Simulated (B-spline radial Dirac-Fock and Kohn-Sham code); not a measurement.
# What relativity does to the binding energies of Rn⁵⁷⁺

System: the Rn⁵⁷⁺ ion, [Ar] 3d10 4s1.

Both columns are ΔSCF binding energies of the configuration average from an atomic code on a B-spline grid: non-relativistic Hartree-Fock with a point nucleus, and Dirac-Fock with a finite nucleus and the Coulomb interaction alone, averaged over the two j levels with weights 2j+1.

| shell | Hartree-Fock (eV) | Dirac-Fock (eV) | shift (eV) | shift (%) |
| --- | --- | --- | --- | --- |
| 1s | 91174.5 | 102424.0 | +11249.54 | +12.34 |
| 2s | 18381.5 | 21500.2 | +3118.68 | +16.97 |
| 2p | 17843.6 | 18949.6 | +1106.00 | +6.20 |
| 3p | 6558.3 | 6919.0 | +360.68 | +5.50 |
| 3d | 6111.8 | 6136.1 | +24.30 | +0.40 |
| 4s | 3461.6 | 3782.3 | +320.76 | +9.27 |

Relativity binds 1s, 2s, 2p, 3p, 3d, 4s more strongly, among those listed most of all 2s in relative terms.

Values without a named source are computed, but for edge energies of neutral atoms, which are taken from tables.
